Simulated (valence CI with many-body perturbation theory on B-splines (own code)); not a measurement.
**E1 line list for Lr³⁹⁺**

Calculated by relativistic CI+MBPT: four valence electrons over a frozen Dirac-Fock core [Kr] 4d10 4f14, radial functions for each j: 11 s, 11 p, 10 d, 8 f, 5 g, 2 h, with the one-electron correlation potential Σ1, the two-electron term Σ2, the three-electron term Σ3, Breit, model QED; selected CI, second order for the rest, scaled by the run's own slope (own B-spline code, finite nucleus).

No measured spectrum was set against this ion. As an estimate, large intervals hold to a few tenths of a per cent, small ones and those within an open d or f shell to about a per cent. The list stops below the first excitations out of the core.

Lines 1 to 5 of 5 in falling wavelength, among levels below 285.05 eV, chosen from the strongest by gf and those to the six lowest levels. Wavelengths and rates use the calculated energies. Electric multipoles are in the length gauge with retardation, E1 and E2 with the static RPA response of the core. Weak lines are less certain than strong ones. Lines between different terms over intervals too small for the method are left out, as are lines whose strength nearly cancels.

Levels are named by their leading jj configuration (3d3/2^4 stands for four electrons in 3d with j = 3/2), which in mixed levels can hold well under half, so a name can repeat and another be missing.

| λ vac (nm) | Upper | Lower | A (s⁻¹) | S (a.u.) |
| --- | --- | --- | --- | --- |
| 14.13 | (5s 5p1/2^2 5p3/2) J=2 | (5s^2 5p1/2 5p3/2) J=2 | 1.63e+10 | 1.14e-01 |
| 13.64 | (5s 5p1/2^2 5p3/2) J=2 | (5s^2 5p1/2 5p3/2) J=1 | 1.79e+10 | 1.12e-01 |
| 12.63 | (5s 5p1/2^2 5p3/2) J=1 | (5s^2 5p1/2 5p3/2) J=2 | 4.93e+10 | 1.47e-01 |
| 12.24 | (5s 5p1/2^2 5p3/2) J=1 | (5s^2 5p1/2 5p3/2) J=1 | 1.34e+10 | 3.64e-02 |
| 4.964 | (5s 5p1/2^2 5p3/2) J=1 | (5s^2 5p1/2^2) J=0 | 1.05e+12 | 1.89e-01 |

Cost: the run behind this needed 2.7 min on one thread of Intel Xeon Platinum 8259CL (Skylake/Cascade Lake). The host was shared, so the time is rough.
